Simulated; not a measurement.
One change: `N=[CH][AlH][F]` becomes `N=[C](Cl)[AlH][F]`.

PBE0-D4/def2-TZVP geometries, multiplicity 1. Each molecule was computed in one conformer, which needn't be the lowest.

```tsv
property	`N=[CH][AlH][F]`
HOMO–LUMO gap (B3LYP/def2-TZVPP) / eV	4.55
HOMO energy (PBE/def2-TZVPP) / eV	-5.68
size of the dipole moment (ωB97M-V/def2-TZVPP) / D	2.01
LUMO energy (ωB97M-V/def2-TZVPP) / eV	-0.21
HOMO energy (ωB97M-V/def2-TZVPP) / eV	-9.33
size of the dipole moment (PBE/def2-TZVPP) / D	1.74
```

What does the change do to each property? (An estimate is asked.)

The calculation gave: 
```tsv
property	`N=[C](Cl)[AlH][F]`	shift
HOMO–LUMO gap (B3LYP/def2-TZVPP) / eV	5.62	1.07
HOMO energy (PBE/def2-TZVPP) / eV	-6.80	-1.12
size of the dipole moment (ωB97M-V/def2-TZVPP) / D	1.10	-0.91
LUMO energy (ωB97M-V/def2-TZVPP) / eV	-0.21	0.00
HOMO energy (ωB97M-V/def2-TZVPP) / eV	-10.34	-1.01
size of the dipole moment (PBE/def2-TZVPP) / D	1.15	-0.59
```

Dipoles are sizes alone; their direction can turn.

B3LYP here is the variant with VWN-RPA as its local correlation; programs differ in this.

Wall times of runs on species here (7 atoms): PBE0-D4/def2-TZVPP single point (2 runs), 2.5 to 4.2 s each; PBE0-D4/def2-TZVP vibrational analysis (2 runs), 94 s to 2.8 min each. They ran on 2 threads of Intel Xeon Platinum 8581C or Intel Xeon at 2.5 GHz. The hosts were shared, so the times are rough. The program was a development build.
